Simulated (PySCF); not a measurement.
## No⁵⁷⁺: ionisation energy

No⁵⁷⁺ [Kr] 4d9 (2D) → No⁵⁸⁺ [Kr] 4d8 (3F), as a difference of total energies. Computed with PySCF 2.14 in an uncontracted even-tempered set (18 s from 8.3 bohr⁻², ratio 2.5; 14 p from 11 bohr⁻², ratio 2.5; 8 d from 11 bohr⁻², ratio 2.5; 4 f from 52 bohr⁻², ratio 2.7; 3 g from 78 bohr⁻², ratio 2.7), with the spin-free X2C one-electron Hamiltonian (Gaussian nucleus). Correlated levels: outer shells: [Ar] 3d10 frozen; virtual orbitals above 40 to 60 times the deepest correlated orbital energy dropped. The calculations carry no spin-orbit coupling.

| method | ionisation energy (eV) |
| --- | --- |
| UHF | 3743.8 |
| LDA | 3745.4 |
| PBE | 3745.1 |
| PBE0 | 3745.4 |
| r2SCAN | 3745.0 |
| MP2 (outer shells) | 3744.4 |
| SCS-MP2 (outer shells) | 3744.2 |

Spin-orbit coupling is strong in these open shells (close to jj coupling). The scalar numbers leave it out and a first-order estimate fails, so it can dominate the gap to the real levels.

Breit and QED terms and the two-electron picture change are absent.

For comparison: 3705 ± 6 eV (theoretical estimate listed by NIST; NIST Atomic Spectra Database, ionization energies).
